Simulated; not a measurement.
Values are calculated unless marked as measured or tabulated.
All-electron atom: Pa I in [Rn] 5f2 6d1 7s2.

Code: a radial shooting solver on a logarithmic mesh with Libxc functionals. Model: scalar-relativistic Kohn-Sham, r2SCAN, spin-polarised, spherical densities, finite nucleus; open shells are filled with parallel spins first (spin-orbit coupling, left out, can overturn this in heavy ions); meta-GGA in the generalised Kohn-Sham scheme; Fermi nuclear charge, rms radius 5.6995 fm; hard spherical wall at 10 bohr.

Energy parts (eV):
part                       energy
total                  -739981.81
kinetic                 865379.20
electron-nucleus      -1868827.28
Hartree                 276064.72
exchange-correlation    -12598.45

Orbitals (lengths in bohr, moments of r in powers of bohr):
| orbital | occ. | eigenvalue (eV) | <1/r> | <r> |
|---|---|---|---|---|
| 1s up | 1 | -113017.1 | 120.2 | 0.01388 |
| 1s down | 1 | -113017.2 | 120.2 | 0.01388 |
| 2s up | 1 | -21079.69 | 28.35 | 0.05826 |
| 2s down | 1 | -21079.67 | 28.35 | 0.05826 |
| 2p up | 3 | -17585.12 | 23.82 | 0.05413 |
| 2p down | 3 | -17585.11 | 23.82 | 0.05413 |
| 3s up | 1 | -5316.288 | 10.47 | 0.1502 |
| 3s down | 1 | -5316.074 | 10.47 | 0.1502 |
| 3p up | 3 | -4339.736 | 9.190 | 0.1542 |
| 3p down | 3 | -4339.514 | 9.191 | 0.1542 |
| 3d up | 5 | -3473.749 | 8.528 | 0.1403 |
| 3d down | 5 | -3473.576 | 8.528 | 0.1403 |
| 4s up | 1 | -1352.884 | 4.558 | 0.3258 |
| 4s down | 1 | -1352.765 | 4.558 | 0.3259 |
| 4p up | 3 | -1032.515 | 4.027 | 0.3502 |
| 4p down | 3 | -1032.431 | 4.027 | 0.3502 |
| 4d up | 5 | -702.7329 | 3.635 | 0.3640 |
| 4d down | 5 | -702.6328 | 3.635 | 0.3641 |
| 4f up | 7 | -351.9990 | 3.285 | 0.3624 |
| 4f down | 7 | -351.8036 | 3.285 | 0.3623 |
| 5s up | 1 | -298.9534 | 2.033 | 0.6844 |
| 5s down | 1 | -298.2695 | 2.036 | 0.6836 |
| 5p up | 3 | -201.0358 | 1.759 | 0.7694 |
| 5p down | 3 | -200.0618 | 1.763 | 0.7681 |
| 5d up | 5 | -95.3364 | 1.455 | 0.9079 |
| 5d down | 5 | -94.0337 | 1.459 | 0.9061 |
| 5f up | 2 | -2.5342 | 0.8544 | 1.605 |
| 5f down | 0 | -0.8983 | 0.8496 | 1.635 |
| 6s up | 1 | -47.1614 | 0.8672 | 1.517 |
| 6s down | 1 | -45.7509 | 0.8646 | 1.521 |
| 6p up | 3 | -23.5603 | 0.6921 | 1.865 |
| 6p down | 3 | -22.2069 | 0.6910 | 1.868 |
| 6d up | 1 | -2.5897 | 0.4036 | 3.195 |
| 6d down | 0 | -1.4441 | 0.3810 | 3.416 |
| 6f up | 0 | 4.5280 | 0.1955 | 6.176 |
| 6f down | 0 | 5.4269 | 0.2075 | 6.003 |
| 7s up | 1 | -4.3657 | 0.3100 | 4.023 |
| 7s down | 1 | -3.7147 | 0.2904 | 4.251 |
| 7p up | 0 | -0.7779 | 0.2382 | 5.089 |
| 7p down | 0 | -0.4437 | 0.2313 | 5.186 |
| 7d up | 0 | 3.5284 | 0.2263 | 5.993 |
| 7d down | 0 | 4.4149 | 0.2531 | 5.664 |

The highest occupied level is 5f up at -2.534 eV. The density falls to 0.001 e/bohr^3 at r = 5.46 bohr.

Run time: the run behind this needed 0.55 s (wall time) on one thread (processor not recorded).
